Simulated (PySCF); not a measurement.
B(NMe3)F3, C₃H₉BF₃N.
SMILES: `CN(C)(C)->B(F)(F)F`

The closed-shell ground state was solved at several levels (PySCF, density fitting, gas phase, non-relativistic). Geometry: PBE0-D3(BJ)/def2-SVP; no solvent, vibrations or thermal averaging.

| level | basis functions | total energy (Eh) | HOMO (eV) | LUMO (eV) | gap (eV) | dipole (D) |
| --- | --- | --- | --- | --- | --- | --- |
| B3LYP/pcJ-1 | 306 | -499.1021 | -9.20 | 0.54 | 9.74 | 5.97 |
| B3LYP/pcSseg-1 | 181 | -499.0469 | -9.20 | 0.52 | 9.72 | 6.02 |
| PBE0/pcSseg-1 | 181 | -498.5059 | -9.44 | 0.84 | 10.28 | 6.05 |

(1) Estimate the row for CAM-B3LYP/def2-SVPD, a basis of 241 functions; the other rows only guide the guess.

(2) Over all these levels, which gives the widest orbital gap and which the narrowest?

(3) How far do the dipole and the HOMO energy spread over the levels?

Answers

(1) Total energy -498.5611 Eh, HOMO -10.96 eV, LUMO 0.92 eV, gap 11.88 eV, dipole 6.01 D.

(2) CAM-B3LYP/def2-SVPD (range-separated hybrid) has the widest, 11.88 eV, and B3LYP/pcSseg-1 (global hybrid, 20 % exact exchange) the narrowest, 9.72 eV. Functional and basis both differ between the two, so the spread mixes both effects.

(3) The dipole runs from 5.97 to 6.05 D (mean 6.01 D) and the HOMO from -10.96 to -9.20 eV.

Wall time of the runs with 17 atoms in the input: B3LYP/pcSseg-1 NMR shielding, 26 s; PBE0/pcSseg-1 NMR shielding, 35 s; TDDFT CAM-B3LYP/def2-SVPD, 2.1 min; B3LYP/pcJ-1 indirect spin-spin coupling, 3.9 min. They ran on one thread of Arm Neoverse V2. The times give a sense of scale, and aren't a controlled comparison. The hosts were shared with other jobs.
